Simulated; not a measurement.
`C[SiH](Cl)B[SiH3]` + `OC(F)(F)F` → `FC(F)(F)O[SiH3]` + `B[SiH](C)Cl` at 600 K and 1 bar (cleavage of the Si–B bond).

Gas-phase electronic energies from the program, PBE0-D4/def2-TZVP geometries. CBS: MP2 limit from def2 TZ/QZ plus the TZ coupled-cluster correction, frozen cores. Each species was taken in one conformer, which may not be the lowest.

```
            species  CCSD(T)/CBS energy (Eh)  H − E (kJ/mol)  S (J/(mol·K))
`C[SiH](Cl)B[SiH3]`              -1105.61576           300.4          530.7
        `OC(F)(F)F`               -413.21409           116.8          349.1
  `FC(F)(F)O[SiH3]`               -703.52608           176.2          439.2
      `B[SiH](C)Cl`               -815.33808           236.7          432.0
```

H − E and S are ideal-gas, rigid-rotor, harmonic terms from PBE0-D4/def2-TZVP, for one conformer and one mirror image of each species. 1 Eh = 2625.50 kJ/mol, R = 8.31446 J/(mol·K).

Q: By hand: ΔE, ΔH, ΔS and ΔG.

A: ΔE = (-703.52608) + (-815.33808) − (-1105.61576) − (-413.21409) = -0.03431 Eh = -90.1 kJ/mol. Δ(H − E) = 176.2 + 236.7 − 300.4 − 116.8 = -4.3, so ΔH = -94.4 kJ/mol. ΔS = 439.2 + 432.0 − 530.7 − 349.1 = -8.6 J/(mol·K). ΔG = -94.4 − 600 × (-8.6)/1000 = -89.2 kJ/mol.

Q: By hand: the equilibrium constant, and the temperature at which ΔG would vanish if ΔH and ΔS stayed fixed.

A: log₁₀ K = −ΔG/(RT ln 10) = 7.8. ΔG = 0 at ΔH/ΔS = 10977 K, far beyond where these terms or the molecules hold.

The number of gas molecules stays the same, so ΔS is small and ΔH decides. A doubt of 5 kJ/mol in ΔE shifts log₁₀ K by 0.4 here. Other conformers and mirror images would add mixing entropy, several J/(mol·K) or more a flexible species. Modes under 60 cm⁻¹, often nearly free rotors, make the harmonic entropy too high. These are equilibria of isolated gas molecules and say nothing of rates. Largest T1 diagnostic: 0.012 (customary marks: 0.02 for closed shells, 0.045 for open ones).

Wall times of runs on species here (6 to 13 atoms): PBE0-D4/def2-TZVP relaxation (4 runs), 16 to 86 s each; PBE0-D4/def2-TZVP vibrational analysis (4 runs), 60 s to 4 min each. They ran on 2 to 4 threads of Arm Neoverse V1 or Arm Neoverse V2 (where recorded). Some hosts were shared with other jobs. The program was a development build.
